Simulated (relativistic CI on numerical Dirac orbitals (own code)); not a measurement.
## Hyperfine structure of Th7+, mass number 229

Method of calculation: Dirac-Coulomb-Breit CI, separate exchange-only KLI orbitals for each configuration, model QED (radiative potential, 1s self-energy scaled to tabulated hydrogen-like ionisation energies), unscaled Slater integrals (own radial code, finite nucleus).

Configuration list (outside the closed core [Xe] 4f14 5d10): 6s²6p³, 6s6p⁴, 6s²6p²5f, 6s²6p²6d, 6p⁵, 6s6p³6d, 6s²6p²6f, 6s²6p5f6d, 6s²6p²7s, 6s²6p5f7s, 6s6p³5f, 6s²6p²6g, 6s6p²5f², 6s²6p5f², 6s²5f³, 6s²5f²6d, 6s6p5f²6d, 6s²5f²6f, 6s²5f²7s. Double excitations out of closed p, d and f shells are left out; levels of such configurations are missing from the list, as are those of other unlisted configurations, and high levels can miss mixing partners.

Nuclear spin I = 5/2, μ = 0.46 μN, Q = 3.11 b (tables of Stone and Pyykkö). The electronic factors are computed for point nuclear moments, without core polarisation or the Bohr-Weisskopf and QED corrections.

```csv
Level,E (eV),A (MHz),B (MHz)
6s²6p³ ²D°5/2,9.3046,2819,-1070
6s²6p³ ²P°1/2,11.4236,11110,
6s²6p³ ²P°3/2,19.6121,766.1,-30800
6s²6p²5f ⁴F°3/2,23.9324,1409,3770
6s²6p²5f ⁴D°7/2,23.9757,-340.4,-3760
6s²6p²5f ⁴G°9/2,23.9768,481,5450
```

Levels with J = 0, under 50 % of one LS term, or S terms without an open s electron are left out. Small factors come from cancelling terms and can be off by tens of per cent or more.

At this charge configurations can still be misplaced by up to about 7 % of their energy. Levels and lines within the n = 5 or 6 shells can be off by up to 10 % or somewhat more, and those that change n by about 2 %, since core polarisation is missing. Levels that differ in their count of f electrons can be misplaced by several ten thousand cm⁻¹, since the correlation energy of f electrons is missing or only estimated; rates across such gaps can be off by orders of magnitude.

Q: Give the hyperfine levels of 6s²6p³ ²P°1/2 relative to its centre of gravity.

A: With K = F(F + 1) − I(I + 1) − J(J + 1), E = AK/2: F = 2: -19440, F = 3: 13880 MHz.

LS names give the leading component of a level, which can be under half, so a name can repeat, a term be missing and a line seem to break the LS rules.

Run time: the calculation behind this took 3.5 s of wall time on one thread of Intel Xeon Platinum 8375C (Ice Lake). The host was shared with other jobs, which can slow a run.
